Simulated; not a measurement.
Input (B3LYP/def2-TZVPD):

Input:
```yaml
crystal:
  periodic: [false, false, false]
  atoms:
    - {symbol: Mn, position_ang: [0.00000000, 0.00000000, 0.00000000]}
    - {symbol: F, position_ang: [-0.00000000, -0.00000000, -1.79756774]}
    - {symbol: F, position_ang: [0.00000000, 0.00000000, 1.79756774]}
basis:
  gaussian:
    orbitals: def2-TZVPD
hamiltonian:
  xc: {name: B3LYP}
total_charge: -1
magnetization: {spin_polarized: true, initial_magnetization: 4}
```

Output:

```
Functional definition: B3LYP
integrals: 0.05 GiB planned
913 factors; their error is unknown
mean field: 0.59 GiB planned
mean field evaluation 1: about -36760.2109 eV, gradient 1.4e1 eV
mean field evaluation 2: about -36759.2447 eV, gradient 2.9e1 eV
mean field evaluation 4: about -36761.4777 eV, gradient 5.2e0 eV
mean field evaluation 8: about -36761.5900 eV, gradient 1.4e-1 eV
mean field evaluation 16: about -36761.7482 eV, gradient 1.2e-4 eV
mean field -36761.74821759 eV, -1350.9693289886 hartree, gradient 2.4e-5 eV, S^2 6.205038; 1 other end points of the search recorded, 0 dependent functions left out
reference -36761.74841500 eV, -1350.9693362431 hartree; 24, 20 occupied and 104, 108 virtual orbitals, 913 factors
Total energy: -36761.74841500 eV, -1350.9693362431 hartree
```

This state (charge -1, quintet) is run at the relaxed geometry of the species with charge 0 and multiplicity 6.

The determinant is spin-contaminated: <S^2> is 6.21 against 6.00 for a pure state.
